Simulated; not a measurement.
HBCl, charge +1, singlet, geometry from GFN2-xTB (a state made from the parent by changing its charge). Base run: CCSD(T)/aug-cc-pVDZ.

The program was given this input:
Input:
```yaml
crystal:
  periodic: [false, false, false]
  atoms:
    - {symbol: B, position_ang: [-0.00000000, -0.00000000, -1.06806597]}
    - {symbol: Cl, position_ang: [0.00000000, 0.00000000, 0.44524711]}
    - {symbol: H, position_ang: [-0.00000000, -0.00000000, -2.22887109]}
basis:
  gaussian:
    orbitals: aug-cc-pVDZ
total_charge: 1
magnetization: {spin_polarized: false}
correlation: {method: ccsd_t}
```

The base run was repeated with changes; each row names its change, and settings that it needs were set with it.

| change | ΔE vs base (mEh) | MP2 correlation (Eh) | CC correlation without the perturbative part (Eh) | basis functions |
|---|---|---|---|---|
| base | 0.000 | -0.20487 | -0.22649 | 59 |
| lower_state_search = off | 0.000 | -0.20487 | -0.22649 | 59 |
| diis_vectors = 2 | 0.000 | -0.20487 | -0.22648 | 59 |
| method = bccd | 8.079 | -0.20487 | -0.22599 | 59 |
| diis_vectors = 4 | 0.000 | -0.20487 | -0.22649 | 59 |
| accuracy = high | 0.000 | -0.20487 | -0.22648 | 59 |
| method = mp2 | … | -0.20487 | - | 59 |
| electrons = outside_noble_gas | 0.000 | -0.20487 | -0.22649 | 59 |
| method = rpa | … | - | - | 59 |
| method = ccsd | 7.587 | -0.20487 | -0.22649 | 59 |

### Question
Some entries are withheld; supply them.

### Answer

- method = mp2, ΔE vs base (mEh): 29.207
- method = rpa, ΔE vs base (mEh): -6.049
